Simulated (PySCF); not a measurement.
Bond curve of AtF

Set-up: PySCF, scalar-relativistic core potentials, basis sets At def2-SVP with ECP60, F def2-SVP. Energies in eV from At + F in their ground configurations at the same level. State: ¹Σ⁺ (singlet), closed shell.

All columns are PBE0. A positive dipole means At(−)F(+).

```json
{"R (Å)": "1.759", "E (eV)": "-1.129", "μ (D)": "-1.76", "Mulliken charge on At (basis-dependent)": "0.45", "HOMO (eV)": "-7.14", "LUMO (eV)": "-1.93", "Mayer bond order": "0.81", "⟨S²⟩": "0.00"}
{"R (Å)": "1.841", "E (eV)": "-1.929", "μ (D)": "-2.10", "Mulliken charge on At (basis-dependent)": "0.44", "HOMO (eV)": "-7.30", "LUMO (eV)": "-2.44", "Mayer bond order": "0.83", "⟨S²⟩": "0.00"}
{"R (Å)": "1.922", "E (eV)": "-2.354", "μ (D)": "-2.41", "Mulliken charge on At (basis-dependent)": "0.43", "HOMO (eV)": "-7.44", "LUMO (eV)": "-2.93", "Mayer bond order": "0.85", "⟨S²⟩": "0.00"}
{"R (Å)": "1.984", "E (eV)": "-2.498", "μ (D)": "-2.63", "Mulliken charge on At (basis-dependent)": "0.42", "HOMO (eV)": "-7.55", "LUMO (eV)": "-3.28", "Mayer bond order": "0.86", "⟨S²⟩": "0.00"}
{"R (Å)": "2.045", "E (eV)": "-2.532", "μ (D)": "-2.82", "Mulliken charge on At (basis-dependent)": "0.41", "HOMO (eV)": "-7.65", "LUMO (eV)": "-3.62", "Mayer bond order": "0.87", "⟨S²⟩": "0.00"}
{"R (Å)": "2.106", "E (eV)": "-2.485", "μ (D)": "-3.00", "Mulliken charge on At (basis-dependent)": "0.40", "HOMO (eV)": "-7.74", "LUMO (eV)": "-3.93", "Mayer bond order": "0.88", "⟨S²⟩": "0.00"}
{"R (Å)": "2.188", "E (eV)": "-2.332", "μ (D)": "-3.21", "Mulliken charge on At (basis-dependent)": "0.39", "HOMO (eV)": "-7.86", "LUMO (eV)": "-4.33", "Mayer bond order": "0.89", "⟨S²⟩": "0.00"}
{"R (Å)": "2.290", "E (eV)": "-2.051", "μ (D)": "-3.44", "Mulliken charge on At (basis-dependent)": "0.37", "HOMO (eV)": "-7.99", "LUMO (eV)": "-4.77", "Mayer bond order": "0.90", "⟨S²⟩": "0.00"}
{"R (Å)": "2.413", "E (eV)": "-1.645", "μ (D)": "-3.68", "Mulliken charge on At (basis-dependent)": "0.35", "HOMO (eV)": "-8.13", "LUMO (eV)": "-5.24", "Mayer bond order": "0.91", "⟨S²⟩": "0.00"}
{"R (Å)": "2.577", "E (eV)": "-1.074", "μ (D)": "-3.94", "Mulliken charge on At (basis-dependent)": "0.33", "HOMO (eV)": "-8.28", "LUMO (eV)": "-5.76", "Mayer bond order": "0.92", "⟨S²⟩": "0.00"}
```

A fit through these points gives, at Re = 2.037 Å, μ = -2.80 D and dμ/dR = -3.06 D/Å; the reduced mass is 17.42 u.

Problem. How strong is the fundamental in the double-harmonic approximation, I = 42.26·(dμ/dR)²/μred km/mol?

Solution. I = 42.26·(-3.06)²/17.42 = 22.7 km/mol at PBE0.

Spin–orbit coupling is left out, which matters for elements this heavy, above all for dissociation energies.
